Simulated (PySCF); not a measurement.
C₇H₁₈AlP.
Atom-mapped SMILES: `[CH3:1][CH:2]([CH3:3])[P@+:4]1([AlH3-:5])[CH2:6][C@H:7]([CH3:8])[CH2:9]1` (hydrogens: H10, H11, H12 on C1; H13 on C2; H14, H15, H16 on C3; H17, H18, H19 on Al5; H20, H21 on C6; H22 on C7; H23, H24, H25 on C8; H26, H27 on C9)

Cartesian coordinates in Å at the PBE0-D3(BJ)/def2-SVP level; atoms count from 1:
```xyz
27
C7H18AlP angstrom
C     -2.356   -0.502    1.315
C     -1.587   -0.676    0.010
C     -2.446   -0.409   -1.221
P     -0.129    0.454    0.002
Al    -0.515    2.884    0.080
C      1.121   -0.143   -1.223
C      2.181   -0.149   -0.092
C      3.248   -1.221   -0.164
C      1.195   -0.225    1.101
H     -3.219   -1.186    1.341
H     -2.734    0.527    1.419
H     -1.730   -0.720    2.195
H     -1.177   -1.701   -0.042
H     -3.307   -1.095   -1.238
H     -1.883   -0.554   -2.156
H     -2.832    0.622   -1.220
H      1.034    3.324    0.073
H     -1.319    3.018    1.467
H     -1.344    3.086   -1.284
H      1.321    0.491   -2.096
H      0.876   -1.164   -1.561
H      2.658    0.846   -0.072
H      2.796   -2.226   -0.186
H      3.920   -1.171    0.707
H      3.863   -1.107   -1.070
H      1.452    0.349    2.002
H      0.969   -1.267    1.382
```

All values: PBE0/pcSseg-1 (PySCF, non-relativistic), on one gas-phase PBE0-D3(BJ)/def2-SVP geometry that isn't relaxed in the solvent. The solvent is an IEF-PCM continuum (van der Waals radii × 1.2). Specific hydrogen bonds and non-electrostatic terms are outside this model.

| run | E − E(gas) (kcal/mol) | HOMO (eV) | HOMO–LUMO gap (eV) | dipole (D) |
| --- | --- | --- | --- | --- |
| gas | 0.00 | -7.34 | 7.40 | 5.98 |
| P | -8.12 | -7.57 | 7.86 | 7.84 |
| Q | -8.37 | -7.57 | 7.86 | 7.91 |

Task: The runs were made in acetone and methanol. Which run belongs to which solvent?

Result: P = acetone, Q = methanol. The dielectric constants are 20.49 (acetone), 32.61 (methanol), and the energy falls further as ε rises. In this model the ground state sees the solvent through ε alone.

Task: How constant is the ratio of the lowering to (ε − 1)/(2ε + 1)?

Result: 
```tsv
solvent	(ε − 1)/(2ε + 1)	E − E(gas) (kcal/mol)	ratio (kcal/mol)	polarisation term (kcal/mol)
acetone	0.464	-8.12	-17.5	-9.85
methanol	0.477	-8.37	-17.5	-10.23
```

The ratio changes by +0.3 % in size from acetone to methanol. The polarisation term is half the interaction of the solute with the induced surface charges.

Cost: 3 timed runs behind this (PBE0/pcSseg-1 NMR shielding; inputs of 27 atoms) took 67 to 85 s of wall time each, on one thread of Arm Neoverse V1. The hosts were shared, so the times are rough.
